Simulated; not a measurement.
Md2+, configuration [Xe] 4f14 5d10 5f13 6s1.75 6p6 6f0.25 (fractional occupations, a model configuration). Calculated with a radial shooting solver on a logarithmic mesh with Libxc functionals: Dirac Kohn-Sham, LDA (Slater exchange, VWN5 correlation), spin-unpolarised, spherical densities, finite nucleus; open shells fill j = l - 1/2 first; Fermi nuclear charge, rms radius 5.89 fm (estimated from 0.836 A^(1/3) + 0.57 fm).

Normalised radial functions P(r) = r R(r) (large component), r in bohr:

r            6p3/2
0.0006933   0.0009
0.0008267   0.0012
0.0009779   0.0016
0.001157    0.0022
0.001368    0.0030
0.001632    0.0041
0.00193     0.0055
0.002283    0.0074
0.002701    0.0098
0.003221    0.0133
0.00381     0.0176
0.004507    0.0231
0.005332    0.0303
0.006358    0.0397
0.007521    0.0510
0.008897    0.0647
0.01052     0.0808
0.01255     0.1001
0.01485     0.1200
0.01756     0.1399
0.02077     0.1574
0.02457     0.1690
0.0293      0.1698
0.03466     0.1545
0.041       0.1189
0.04851     0.0608
0.05784    -0.0213
0.06842    -0.1093
0.08094    -0.1874
0.09574    -0.2306
0.1142     -0.2115
0.1351     -0.1193
0.1598      0.0318
0.189       0.1968
0.2254      0.3113
0.2666      0.2997
0.3153      0.1476
0.373      -0.1021
0.4448     -0.3573
0.5262     -0.4719
0.6225     -0.3855
0.7363     -0.1105
0.871       0.2624
1.039       0.6269
1.229       0.8517
1.453       0.9174
1.719       0.8408
2.05        0.6628
2.425       0.4613
2.869       0.2792
3.394       0.1448
4.047       0.0605
4.787       0.0215
5.663       0.0061
6.699       0.0013
7.988       0.0002
9.449       0.0000
11.18       0.0000
13.22       0.0000
15.77       0.0000
18.65       0.0000
22.06       0.0000

6p3/2: eigenvalue -39.225 eV, 4 radial nodes at r = 0.0554, 0.155, 0.350, 0.776 bohr, <r> = 1.64 bohr, 90 % of the charge inside 2.38 bohr.

Timing: the calculation behind this took 0.29 s (wall time) on one thread (processor not recorded).
